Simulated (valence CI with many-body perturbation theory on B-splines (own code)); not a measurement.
Values are calculated unless marked as measured or tabulated.
Og⁸⁴⁺: what each term of the Hamiltonian does

Level of theory: valence CI with perturbative core correlation (CI+MBPT): six valence electrons over a frozen Dirac-Fock core [Ar] 3d10, a basis of 9 s, 9 p, 8 d, 6 f, 3 g, 1 h functions for each j, with the one-electron correlation potential Σ1 (screened to all orders), the two-electron term Σ2, the three-electron term Σ3, Breit, model QED; selected single and double excitations, second order for the rest, scaled by the run's own slope (own B-spline code, finite nucleus).

The last digits are not significant, and no measured levels were compared; by estimate large intervals hold to a few tenths of a per cent, small ones and those within an open d or f shell to about a per cent. Among the levels kept, up to 700 cm⁻¹ of a level comes from second order outside the variational space, and about a tenth of that is noise between levels of different J, which matters for small intervals. The start configuration was taken from a lighter ion of the sequence.

Each rung adds one term. CI alone is the Dirac-Coulomb CI over the frozen core; QED comes last and gives the full result, which names the levels. Energies are above (4s^2 4p1/2^2 4p3/2^2) J=2 on the same rung, in Ry.

Levels are named by their leading jj configuration (3d3/2^4 stands for four electrons in 3d with j = 3/2), which in mixed levels can hold well under half, so a name can repeat and another be missing.

| Level | CI alone | + Σ1 | + Σ2 | + Σ3 | + Breit | Full |
| --- | --- | --- | --- | --- | --- | --- |
| (4s^2 4p1/2^2 4p3/2^2) J=0 | 1.252 | 1.252 | 1.241 | 1.236 | 1.262 | 1.262 |
| (4s^2 4p1/2^2 4p3/2 4d3/2) J=2 | 24.051 | 24.012 | 23.983 | 23.984 | 23.994 | 23.801 |
| (4s^2 4p1/2^2 4p3/2 4d3/2) J=0 | 24.467 | 24.428 | 24.397 | 24.399 | 24.441 | 24.249 |
| (4s^2 4p1/2^2 4p3/2 4d3/2) J=1 | 24.647 | 24.609 | 24.568 | 24.568 | 24.583 | 24.390 |
| (4s^2 4p1/2^2 4p3/2 4d3/2) J=3 | 24.678 | 24.640 | 24.608 | 24.607 | 24.595 | 24.402 |
| (4s^2 4p1/2^2 4p3/2 4d5/2) J=4 | 40.419 | 40.406 | 40.376 | 40.378 | 40.141 | 39.977 |
| (4s^2 4p1/2^2 4p3/2 4d5/2) J=2 | 41.187 | 41.174 | 41.112 | 41.113 | 40.893 | 40.728 |
| (4s^2 4p1/2^2 4p3/2 4d5/2) J=3 | 42.606 | 42.592 | 42.485 | 42.479 | 42.249 | 42.085 |
| (4s^2 4p1/2^2 4p3/2 4d5/2) J=1 | 43.135 | 43.122 | 43.031 | 43.023 | 42.827 | 42.663 |
| (4s^2 4p1/2^2 4d3/2^2) J=2 | 48.584 | 48.507 | 48.444 | 48.446 | 48.464 | 48.078 |
| (4s^2 4p1/2^2 4d3/2^2) J=0 | 49.933 | 49.856 | 49.780 | 49.778 | 49.836 | 49.451 |
| (4s^2 4p1/2^2 4d3/2 4d5/2) J=3 | 65.377 | 65.329 | 65.246 | 65.246 | 65.014 | 64.678 |
| (4s^2 4p1/2^2 4d3/2 4d5/2) J=4 | 65.526 | 65.483 | 65.419 | 65.416 | 65.149 | 64.836 |
| (4s^2 4p1/2^2 4d3/2 4d5/2) J=2 | 66.008 | 65.959 | 65.862 | 65.860 | 65.639 | 65.299 |
| (4s^2 4p1/2^2 4d3/2 4d5/2) J=1 | 66.471 | 66.419 | 66.304 | 66.303 | 66.124 | 65.767 |
| (4s^2 4p1/2^2 4p3/2 4f5/2) J=3 | 67.344 | 67.315 | 67.218 | 67.184 | 66.882 | 66.652 |
| (4s^2 4p1/2^2 4p3/2 4f5/2) J=2 | 67.742 | 67.714 | 67.621 | 67.584 | 67.286 | 67.060 |
| (4s^2 4p1/2^2 4p3/2 4f5/2) J=1 | 67.913 | 67.889 | 67.804 | 67.765 | 67.481 | 67.271 |
| (4s^2 4p1/2^2 4p3/2 4f5/2) J=4 | 68.796 | 68.765 | 68.639 | 68.598 | 68.271 | 68.021 |

Task: How does the ionisation energy move along the ladder, and which term matters most?

Result: CI alone 7486.0, + Σ1 7487.8, + Σ2 7489.1, + Σ3 7488.2, + Breit 7480.2, + QED 7477.9 eV. The largest step is Breit, -8.1 eV.

Time and hardware: the run behind this took 11 min of wall time on one thread of Intel Xeon at 2.3 GHz. The host was shared with other jobs, which can slow a run.
